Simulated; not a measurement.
All-electron atom: Po XLII in [Kr] 4d7. Method: scalar-relativistic Kohn-Sham, PW91, spin-polarised, spherical densities, point nucleus; open shells are filled with parallel spins first (spin-orbit coupling, left out, can overturn this in heavy ions); computed with a radial shooting solver on a logarithmic mesh with Libxc functionals.

Local quantities along the radius. ELF = 1/(1 + alpha^2) is the electron localisation function; alpha = (tau - tau_W)/tau_unif compares the Pauli kinetic energy density with that of the uniform gas (summed over spins); r v_xc is r times the local exchange-correlation potential of spin up (hartree bohr); -r V(r) is the screened charge that the Kohn-Sham potential of spin up presents (atomic units). tau is taken from the large components.

r (bohr)     ELF    alpha    r v_xc  -r V(r)
0.0007593  1.000  0.02055   -0.1351    83.69
0.0009653  1.000  0.02190   -0.1489    83.58
0.001227   0.999  0.02379   -0.1665    83.44
0.00156    0.999  0.02644   -0.1885    83.27
0.001983   0.999  0.03024   -0.2152    83.06
0.002521   0.999  0.03581   -0.2468    82.79
0.003205   0.998  0.04423   -0.2832    82.44
0.004074   0.997  0.05750   -0.3237    82.02
0.005179   0.994  0.07956   -0.3670    81.48
0.006584   0.986   0.1185   -0.4108    80.83
0.00837    0.964   0.1919   -0.4519    80.03
0.01064    0.898   0.3378   -0.4869    79.05
0.01353    0.720   0.6243   -0.5135    77.88
0.0172     0.461    1.081   -0.5342    76.47
0.02186    0.336    1.407   -0.5608    74.80
0.02801    0.425    1.164   -0.6360    72.81
0.03561    0.633   0.7607   -0.7572    70.59
0.04527    0.742   0.5894   -0.8585    68.05
0.05755    0.665   0.7105   -0.9057    65.20
0.07316    0.421    1.172   -0.9100    62.10
0.093      0.374    1.292   -0.9648    58.83
0.1182     0.620   0.7821    -1.140    55.56
0.1503     0.747   0.5821    -1.220    52.36
0.1911     0.510   0.9802    -1.115    49.38
0.2429     0.221    1.879   -0.9913    46.74
0.3088     0.608   0.8030    -1.266    44.80
0.3925     0.809   0.4860    -1.310    43.26
0.499      0.669   0.7041    -1.023    42.23
0.6344     0.206    1.966   -0.6078    41.63
0.8064     0.009    10.62   -0.7475    41.75
1.025      0.000    126.9  -0.02107    41.02

On this mesh the ELF has minima near r = 0.022, 0.082, 0.24 bohr, which separate the shells, and maxima near 0.045 (0.74), 0.15 (0.75), 0.39 (0.81).

Timing: the run behind this took 0.28 s of wall time on one thread (processor not recorded).
